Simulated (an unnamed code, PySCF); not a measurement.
Donor–acceptor adduct: BFH2 (SMILES BF) (first 4 atoms) with H2O (SMILES O); geometry from B3LYP-D3(BJ)/def2-TZVP, rigid monomers moved along the line of their centres of mass till B1···O5 is 1.61 Å.
(charge 0, multiplicity 1):
```xyz
7

B     -0.32078     0.54307     1.32238
F     -0.58586    -0.69213     0.77600
H      0.71386     1.04777     0.98143
H     -1.28113     1.23265     1.53136
O      0.05203     0.09330     2.82618
H      0.79681    -0.52413     2.80010
H     -0.69593    -0.38460     3.21187
```

Counterpoise-corrected where a basis set is named; no monomer relaxation.

Correlated levels freeze the cores. CBS: X⁻³ extrapolation of the correlation energy, Hartree–Fock from the larger set.

The values were computed with the unnamed code (Gaussian orbitals); PySCF for the dispersion terms. Each number belongs to the level named beside it.

PBE/def2-TZVPPD gives -14.60 kcal/mol for the interaction energy.

Problem. Predict the shift from PBE, with its sign, for: PBE-D3(BJ)/def2-TZVPPD, r2SCAN/def2-TZVPPD, B3LYP/def2-TZVPPD, wB97M-V/def2-TZVPPD, MP2/CBS(aug-cc-pVDZ, aug-cc-pVTZ), CCSD(T)/CBS(aug-cc-pVDZ, aug-cc-pVTZ).

Solution. PBE-D3(BJ)/def2-TZVPPD -0.91; r2SCAN/def2-TZVPPD -2.79; B3LYP/def2-TZVPPD 1.96; wB97M-V/def2-TZVPPD -1.47; MP2/CBS(aug-cc-pVDZ, aug-cc-pVTZ) -0.86; CCSD(T)/CBS(aug-cc-pVDZ, aug-cc-pVTZ) -0.82 kcal/mol. 1 of 6 lie above PBE; the widest gap is to r2SCAN/def2-TZVPPD.

The unnamed code is a quantum-chemistry and plane-wave program.
